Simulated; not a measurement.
A set of 12 reactions (isomerisation), with CCSD(T)/CBS values in kJ/mol:

| reaction | ΔE |
| --- | --- |
| `CCBC[SiH3]` → `C[SiH2]B(C)C` | -14.8 |
| `OC1C[SiH2]N1` → `CN1C[SiH]1O` | -39.5 |
| `CO/C=C/[SiH3]` → `C1C[SiH2]CO1` | -54.9 |
| `F[SiH2]C1[SiH2][SiH2]1` → `F[SiH]1C[SiH2][SiH2]1` | -102.6 |
| `[CH2]1[SiH2][SiH2][GeH2]1` → `[SiH3][SiH]1[CH2][GeH2]1` | 84.9 |
| `CC(C)(C)C=O` → `C=COC(C)C` | 69.3 |
| `OC1([SiH3])N=C1F` → `FC1N=C[SiH2]O1` | -293.9 |
| `CC1=CSC1` → `C=CC(C)=S` | -14.7 |
| `F[C@H]1C[C@@H]1[ZnH]` → `C/C(F)=[CH]\[ZnH]` | -72.2 |
| `F[SiH2]C1[SiH2][SiH2]1` → `F[SiH2][SiH]1C[SiH2]1` | -10.1 |
| `CCBC[SiH3]` → `CBC[SiH2]C` | -52.9 |
| `CC(S)[SiH2]F` → `C[SiH2]C(F)S` | 193.5 |

Gas-phase electronic energies from the program, PBE0-D4/def2-TZVP geometries. CBS: MP2 limit from def2 TZ/QZ plus the TZ coupled-cluster correction, frozen cores. Double bonds are as drawn, so ΔE can hold a change between cis and trans. DFT in def2-TZVPP. B3LYP here is the variant with VWN-RPA as its local correlation; programs differ in this. For Ge outer-core shells are correlated without core-valence functions, which leaves a few kJ/mol of doubt a bond. Scalar relativity is left out up to krypton. One conformer a species, not always the lowest. Close contacts that the SMILES don't draw, and that count in the energies: H···Si 1.63 Å in `F[SiH2]C1[SiH2][SiH2]1`.

Question: Give the mean, mean absolute and largest difference (level minus CCSD(T)/CBS, kJ/mol) for: PBE-D4, r2SCAN-D4, B3LYP-D4, ωB97X-V, ωB97M-V, PBE, r2SCAN, PBE0, HF/def2-TZVPP, SCS-MP2/def2-TZVPP, CCSD(T)/def2-TZVPP, HF/CBS(def2), MP2/CBS(def2), CCSD/CBS(def2). (Estimate.)

Answer: The calculation gave: 
```json
{"level": "PBE-D4", "mean": "-1.3", "mean absolute": "8.8", "largest": "31.8"}
{"level": "r2SCAN-D4", "mean": "-3.7", "mean absolute": "6.0", "largest": "-13.1"}
{"level": "B3LYP-D4", "mean": "-2.6", "mean absolute": "6.2", "largest": "13.0"}
{"level": "ωB97X-V", "mean": "-0.3", "mean absolute": "7.2", "largest": "-13.6"}
{"level": "ωB97M-V", "mean": "2.3", "mean absolute": "4.8", "largest": "12.2"}
{"level": "PBE", "mean": "-1.7", "mean absolute": "10.1", "largest": "33.5"}
{"level": "r2SCAN", "mean": "-3.8", "mean absolute": "6.2", "largest": "-13.2"}
{"level": "PBE0", "mean": "-1.2", "mean absolute": "8.6", "largest": "-14.8"}
{"level": "HF/def2-TZVPP", "mean": "-2.6", "mean absolute": "10.2", "largest": "-30.9"}
{"level": "SCS-MP2/def2-TZVPP", "mean": "4.1", "mean absolute": "4.6", "largest": "9.1"}
{"level": "CCSD(T)/def2-TZVPP", "mean": "1.3", "mean absolute": "2.2", "largest": "3.7"}
{"level": "HF/CBS(def2)", "mean": "-2.5", "mean absolute": "10.4", "largest": "-32.0"}
{"level": "MP2/CBS(def2)", "mean": "3.2", "mean absolute": "5.6", "largest": "11.7"}
{"level": "CCSD/CBS(def2)", "mean": "-0.2", "mean absolute": "1.8", "largest": "-7.5"}
```

The largest T1 diagnostic in the set is 0.017, for `C=CC(C)=S` (customary mark 0.02).

CCSD(T)/CBS is a level of theory with its own doubt, and the functionals carry their triple-zeta basis error, so these figures describe this set and don't rank the functionals.

Wall times of runs on species here (10 to 16 atoms): PBE-D4/def2-TZVPP single point (22 runs), 1.1 to 12 s each on 2 to 4 threads, plus one NVIDIA H100 GPU for 2 of the runs; r2SCAN-D4/def2-TZVPP single point (22 runs), 1.6 to 14 s each on 2 to 4 threads, plus one NVIDIA H100 GPU for 2 of the runs; wB97X-V/def2-TZVPP single point (22 runs), 2.6 to 13 s each on 2 to 4 threads, plus one NVIDIA H100 GPU for 2 of the runs; B97M-V/def2-TZVPP single point (14 runs), 2.8 to 14 s each on 2 to 4 threads, plus one NVIDIA H100 GPU for 2 of the runs; PBE0-D4/def2-TZVP relaxation (22 runs), 9 to 95 s each on 2 to 4 threads, plus one NVIDIA H100 GPU for 2 of the runs; CCSD(T)/def2-TZVPP single point (20 runs), 9.5 s to 23 min each on 2 to 4 threads, plus one NVIDIA H100 GPU for 2 of the runs. They ran on various AMD EPYC, Arm Neoverse and Intel Xeon processors (where recorded). Some hosts and some GPUs were shared, and the program was a development build.
